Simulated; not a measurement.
Reactions of `N[SiH2][CH2][GaH2]`.

Gas-phase electronic energies from the program, PBE0-D4/def2-TZVP geometries. CCSD(T)/CBS adds triple-zeta CCSD(T) − MP2 to the extrapolated MP2 energy (def2 sets, frozen cores). This one scheme is used for every species. Functionals use def2-TZVPP. B3LYP here is the variant with VWN-RPA as its local correlation; programs differ in this. Elements past krypton have def2 core potentials. For Ga, Se, Te outer-core shells are correlated without core-valence functions, which leaves a few kJ/mol of doubt a bond. Scalar relativity is left out up to krypton. One conformer a species, not always the lowest. Close contacts that the SMILES don't draw, and that count in the energies: Ga···O 2.24 Å in `O[SiH2][CH2][GaH2]`; Se···Al 2.72 Å in `[OH][AlH][CH2][SeH]`; Ga···O 2.25 Å in `[OH][AlH][CH2][GaH2]`.

| reaction | CCSD(T)/CBS(def2) (kJ/mol) |
| --- | --- |
| `N[SiH2][CH2][GaH2]` + H₂ → `[SiH3][CH2][GaH2]` + NH₃ | 29 |
| `N[SiH2][CH2][GaH2]` + H₂O → `O[SiH2][CH2][GaH2]` + NH₃ | ? |
| `N[SiH2][CH2][GaH2]` + `NCN` → `NCN[SiH2]N` + `[CH3][GaH2]` | -48 |
| `N[SiH2][CH2][GaH2]` + SiH₄ → `[SiH3][SiH2][CH2][GaH2]` + NH₃ | ? |
| `N[SiH2][CH2][GaH2]` + H₂Te → `N[SiH2]C[TeH]` + `[GaH3]` | 34 |
| `N[SiH2][CH2][GaH2]` + `[OH][AlH2]` → `[AlH2][O][GaH2]` + `C[SiH2]N` | -76 |
| `N[SiH2][CH2][GaH2]` + `[OH][AlH][CH2][SeH]` → `N[SiH2]C[SeH]` + `[OH][AlH][CH2][GaH2]` | -20 |
| `N[SiH2][CH2][GaH2]` + `O=CO` → `N[SiH2]OC=O` + `[CH3][GaH2]` | ? |
| `N[SiH2][CH2][GaH2]` + `C=CCO` → `C=C[CH2][GaH2]` + `N[SiH2]CO` | 27 |
| `N[SiH2][CH2][GaH2]` + H₂S → `N[SiH2]S` + `[CH3][GaH2]` | -49 |

Q: Fill in the missing values. (Estimate.)

A: the program gave: `N[SiH2][CH2][GaH2]` + H₂O → `O[SiH2][CH2][GaH2]` + NH₃: -67.5 kJ/mol; `N[SiH2][CH2][GaH2]` + SiH₄ → `[SiH3][SiH2][CH2][GaH2]` + NH₃: +46.1 kJ/mol; `N[SiH2][CH2][GaH2]` + `O=CO` → `N[SiH2]OC=O` + `[CH3][GaH2]`: -85.6 kJ/mol.

Largest T1 diagnostic: 0.016, for `O=CO`.

Wall-clock times of runs on species here (2 to 14 atoms): PBE0-D4/def2-TZVPP single point (27 runs), 0.05 to 5.5 s each on 2 to 4 threads; PBE0-D4/def2-TZVP vibrational analysis (23 runs), 0.15 s to 3.2 min each on 2 to 4 threads, plus one NVIDIA H100 GPU for one of the runs. They ran on various AMD EPYC, Arm Neoverse and Intel Xeon processors (where recorded). Some hosts and some GPUs were shared, so the times are rough. The program was a development build.
